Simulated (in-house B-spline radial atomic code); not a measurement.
A calculation on Hs III (Hs2+) (with a hole in an inner shell): its settings, and results tabulated from the run. Method: Dirac-Kohn-Sham LDA VWN5, spherical fractional occupations, Fermi nucleus of rms radius 5.96664 fm. Calculated with a B-spline radial code for spherical atoms.

Command:
```bash
python run_scf.py task.json out
```
Settings (nuclear radius in fm, mass in u):
```
Z                108
configuration    1s2 2s1 2p6 3s2 3p6 3d10 4s2 4p6 4d10 4f14 5s2 5p6 5d10 5f14 6s2 6p6 6d5 7s2
hamiltonian      dirac
method           lda,vwn
spin_polarised   False
nucleus          fermi
rms_radius       5.96664
atomic_mass      269.13365
speed_of_light   137.035999084
```

Output (hartree, bohr):
```
 radial grid: 80 intervals, B-splines of order 8, outer radius 60 bohr

 iter        energy (Eh)    residual
    1      -41557.353604    2.56e+00
    2      -41559.409632    2.07e-01
    3      -41561.002497    1.04e-01
    4      -41561.052207    3.94e-02
    5      -41561.054889    5.57e-03
    6      -41561.055436    4.36e-03
    7      -41561.056194    5.78e-04
    8      -41561.056206    2.41e-05
    9      -41561.056206    4.67e-06
   10      -41561.056206    1.27e-07

 total energy                    -41561.05621
 kinetic                           56389.9931
 electron-nucleus                -112399.5121
 Hartree                           15061.4896
 exchange-correlation               -613.0268

 first-order corrections (not in the total)
   Gaunt                            72.3158
   retardation                      -7.3952
   frequency dependence             -2.2230
   self-energy                      66.8880
   Uehling                         -22.1360
   Wichmann-Kroll                    1.3747
   recoil                            0.0421

 orbital      occ     eigenvalue          <r>       <r^2>       <1/r>       r_max    small
 1s1/2      2.000     -6395.3624    0.0105219 0.000160134     169.765    0.005815  1.88e-01
 2s1/2      1.000     -1286.8028    0.0430814  0.00227724     45.0316     0.03709  4.61e-02
 2p1/2      2.000     -1254.3448    0.0337434  0.00148625     45.4397     0.02474  4.66e-02
 2p3/2      4.000      -927.2170    0.0463474  0.00262317     27.6255       0.036  3.62e-02
 3s1/2      2.000      -343.5211     0.113244   0.0148635     16.0034      0.1059  1.63e-02
 3p1/2      2.000      -327.4493     0.104831   0.0129993     16.0307     0.09647  1.63e-02
 3p3/2      4.000      -248.3289     0.127245   0.0188777     11.2444      0.1183  1.32e-02
 3d3/2      4.000      -222.7373     0.108319    0.013782      11.177     0.08935  1.32e-02
 3d5/2      6.000      -208.3617     0.114582   0.0152951      10.403     0.09485  1.25e-02
 4s1/2      2.000       -96.9211     0.242825   0.0668079     6.84893      0.2339  6.29e-03
 4p1/2      2.000       -88.9753     0.238169   0.0648425     6.77512      0.2279  6.22e-03
 4p3/2      4.000       -66.6594      0.27959   0.0888571     5.13616      0.2683  5.00e-03
 4d3/2      4.000       -54.0618     0.270605   0.0843549     4.98215      0.2536  4.80e-03
 4d5/2      6.000       -50.2593     0.281943   0.0913368     4.70584      0.2643  4.54e-03
 4f5/2      6.000       -33.3356     0.261252   0.0788797     4.49672      0.2164  4.20e-03
 4f7/2      8.000       -32.2150     0.266608   0.0819929     4.39227       0.221  4.09e-03
 5s1/2      2.000       -24.8325     0.482721     0.26094     3.16429      0.4673  2.34e-03
 5p1/2      2.000       -21.3054     0.491287    0.271511     3.06448      0.4719  2.24e-03
 5p3/2      4.000       -15.0371     0.574636    0.370834     2.42381      0.5491  1.75e-03
 5d3/2      4.000        -9.8249     0.610842    0.423234     2.22229       0.569  1.52e-03
 5d5/2      6.000        -8.9019     0.637079    0.460171     2.10705      0.5917  1.41e-03
 5f5/2      6.000        -2.7632      0.76469    0.684419     1.70711      0.6482  9.76e-04
 5f7/2      8.000        -2.5806     0.783912    0.719897      1.6615      0.6616  9.34e-04
 6s1/2      2.000        -4.8248      1.00919      1.1351     1.37548      0.9419  6.52e-04
 6p1/2      2.000        -3.6087      1.08461     1.31699     1.26439       0.994  5.63e-04
 6p3/2      4.000        -2.4020       1.3167     1.94251    0.993145       1.189  3.85e-04
 6d3/2      2.000        -1.0243      1.72667      3.4093    0.744501       1.449  2.18e-04
 6d5/2      3.000        -0.9260      1.83444      3.8506    0.696476       1.532  1.92e-04
 7s1/2      2.000        -0.9420      2.41236     6.48339    0.530568       2.169  1.15e-04
```

Cost of the run: 2.3 s on 1 thread of Intel(R) Xeon(R) Platinum 8259CL CPU @ 2.50GHz, with other jobs on the host.

For the Dirac Hamiltonian the kinetic term is c α·p + (β - 1)c².
